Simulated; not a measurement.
Lr+, configuration [Rn] 5f14 7s2 (the NIST ground configuration). Method: scalar-relativistic Kohn-Sham, PBE, spin-unpolarised, spherical densities, finite nucleus; Fermi nuclear charge, rms radius 5.95 fm (estimated from 0.836 A^(1/3) + 0.57 fm); computed with a radial shooting solver on a logarithmic mesh with Libxc functionals.

Normalised radial functions P(r) = r R(r), r in bohr:

```
   r/bohr * 6s, o 6p, + 5f (the largest magnitude, 1.12, reaches the edge; | marks zero, & curves that meet)
0.0006673                             & *
0.0007831                             & *
 0.000919                             & *
 0.001078                             &  *
 0.001255                             &  *
 0.001473                             &  *
 0.001729                             &  *
 0.002029                             &  *
 0.002362                             &   *
 0.002772                             &   *
 0.003253                             +o  *
 0.003787                             +o  *
 0.004444                             +o  *
 0.005215                             +o  *
  0.00612                             +o *
 0.007124                             + o*
  0.00836                             + &
 0.009811                             +*o
  0.01151                             &  o
   0.0134                            *+  o
  0.01573                           * +   o
  0.01846                          *  +   o
  0.02166                         *   +   o
  0.02522                        *    +   o
  0.02959                       *     +   o
  0.03473                        *    +   o
  0.04043                         *   |+o
  0.04744                           * |&
  0.05567                            o|*+
  0.06533                          o  |  +*
  0.07606                        o    |   +  *
  0.08925                       o     |     + *
   0.1047                       o     |      *+
   0.1229                         o   |  *      +
   0.1431                           * o           +
   0.1679                      *      |   o         +
   0.1971                   *         |      o      +
   0.2294                   *         |       o    +
   0.2692                        *    |     o   +
   0.3159                             |o  &
   0.3707                        o +  |           *
   0.4316                   &         |              *
   0.5065           +     o           |            *
   0.5944      +             o        |   *
   0.6975   +                 *     o |
    0.812   +      *                  |      o
   0.9529   * +                       |               o
    1.118  *     +                    |                    o
    1.312     *      +                |                      o
    1.528           *    +            |                     o
    1.793                 *  +        |                 o
    2.104                      *+     |            o
    2.449                         +*  |        o
    2.874                           +*|    o
    3.373                            +*  o
    3.958                            +*o
    4.608                             &
    5.407                             &
    6.345                             &
    7.446                             &
    8.669                             &
    10.17                             &
```

6s: eigenvalue -78.662 eV, 5 radial nodes at r = 0.0123, 0.0524, 0.135, 0.295, 0.625 bohr, <r> = 1.17 bohr, 90 % of the charge inside 1.67 bohr. 6p: eigenvalue -37.779 eV, 4 radial nodes at r = 0.0510, 0.145, 0.327, 0.721 bohr, <r> = 1.50 bohr, 90 % of the charge inside 2.18 bohr. 5f: eigenvalue -19.776 eV, 1 radial node at r = 0.350 bohr, <r> = 0.989 bohr, 90 % of the charge inside 1.57 bohr.

The run behind this needed 0.2 s of wall time on one thread (processor not recorded).
